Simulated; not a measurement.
Reactions of CH8AlBGe, SMILES `[CH3][GeH2][BH][AlH2]`.

Calculated with an electronic-structure code (gas phase, PBE0-D4/def2-TZVP geometries, no zero-point term in ΔE). CCSD(T)/CBS adds triple-zeta CCSD(T) − MP2 to the extrapolated MP2 energy (def2 sets, frozen cores). This one scheme is used for every species. Functionals use def2-TZVPP. Elements past krypton have def2 core potentials. For As, Ge, I, Se outer-core shells are correlated without core-valence functions, which leaves a few kJ/mol of doubt a bond. Scalar relativity is left out up to krypton. Each species was taken in one conformer, which may not be the lowest. Close contacts that the SMILES don't draw, and that count in the energies: Cl···B 2.18 Å in `[AlH2][BH]CCl`.

```tsv
reaction	ωB97X-V (kJ/mol)	r2SCAN-D4 (kJ/mol)	B2PLYP (kJ/mol)	CCSD(T)/CBS(def2) (kJ/mol)
`[CH3][GeH2][BH][AlH2]` + H₂ → `[BH2][GeH2][CH3]` + `[AlH3]`	-35	-23	-37	-29
`[CH3][GeH2][BH][AlH2]` + `ClCI` → `[AlH2][BH]CCl` + `[CH3][GeH2][I]`	-159	-162	-158	-154
`[CH3][GeH2][BH][AlH2]` + `C#COC` → `C#C[O][GeH2][CH3]` + `C[BH][AlH2]`	-135	-137	-138	-133
`[CH3][GeH2][BH][AlH2]` + `CO[SiH2]S` → `CO[SiH2][BH][AlH2]` + `[CH3][GeH2][SH]`	21	23	24	27
`[CH3][GeH2][BH][AlH2]` + `C[SeH]` → `C[Se][BH][AlH2]` + `[CH3][GeH3]`	-109	-117	-114	-113
`[CH3][GeH2][BH][AlH2]` → `C[BH][AlH2]` + `[GeH2]`	158	168	145	161
`[CH3][GeH2][BH][AlH2]` + `O[AsH2]` → `[AlH2][BH][GeH3]` + `CO[AsH2]`	65	70	69	74
`[CH3][GeH2][BH][AlH2]` + `O[SiH3]` → `[AlH2][BH]O[SiH3]` + `[CH3][GeH3]`	-131	-125	-135	-125
`[CH3][GeH2][BH][AlH2]` + `FCF` → `[CH3][GeH2][CH](F)F` + `[BH2][AlH2]`	33	40	37	42
`[CH3][GeH2][BH][AlH2]` → `B[CH2][AlH][GeH3]`	-111	-120	-116	-112
```

Largest T1 diagnostic: 0.014, for `C[Se][BH][AlH2]`.

Wall times of runs on species here (2 to 13 atoms): PBE0-D4/def2-TZVPP single point (26 runs), 0.05 to 5 s each on 2 to 4 threads; PBE0-D4/def2-TZVP vibrational analysis (19 runs), 0.15 s to 2.7 min each on 2 to 4 threads, plus one NVIDIA H100 GPU for one of the runs. They ran on various AMD EPYC, Arm Neoverse and Intel Xeon processors (where recorded). Some hosts and some GPUs were shared, and the program was a development build.
